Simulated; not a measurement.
Reactions of `[F][Zn][C]1=CC1`.

Gas-phase electronic energies from the program, PBE0-D4/def2-TZVP geometries. CCSD(T)/CBS adds triple-zeta CCSD(T) − MP2 to the extrapolated MP2 energy (def2 sets, frozen cores). This one scheme is used for every species. DFT in def2-TZVPP. For Ge outer-core shells are correlated without core-valence functions, which leaves a few kJ/mol of doubt a bond. Scalar relativity is left out up to krypton. Each species was taken in one conformer, which may not be the lowest.

```tsv
reaction	ωB97X-V (kcal/mol)	CCSD(T)/CBS(def2) (kcal/mol)
`[F][Zn][C]1=CC1` + CH₃OH → `C[O][Zn][F]` + `C1=CC1`	2.0	1.4
`[F][Zn][C]1=CC1` + `C[SiH2][GeH3]` → `C[SiH2][Zn][F]` + `[GeH3][C]1=CC1`	0.1	-0.3
`[F][Zn][C]1=CC1` + CH₃SH → `C[S][Zn][F]` + `C1=CC1`	-11.7	-13.1
`[F][Zn][C]1=CC1` + `[SiH3]CS` → `[F][Zn][CH2][SiH3]` + `SC1=CC1`	-1.8	-2.1
`[F][Zn][C]1=CC1` + `OB[SiH3]` → `[F][Zn][BH][SiH3]` + `OC1=CC1`	52.1	54.2
```

Largest T1 diagnostic: 0.017, for `C[O][Zn][F]`.

Wall-clock times of runs on species here: PBE0-D4/def2-TZVP vibrational analysis (12 runs), 7.5 s to 2.4 min each. They ran on 2 to 4 threads of various AMD EPYC, Arm Neoverse and Intel Xeon processors (where recorded). Some shared hosts; development build.
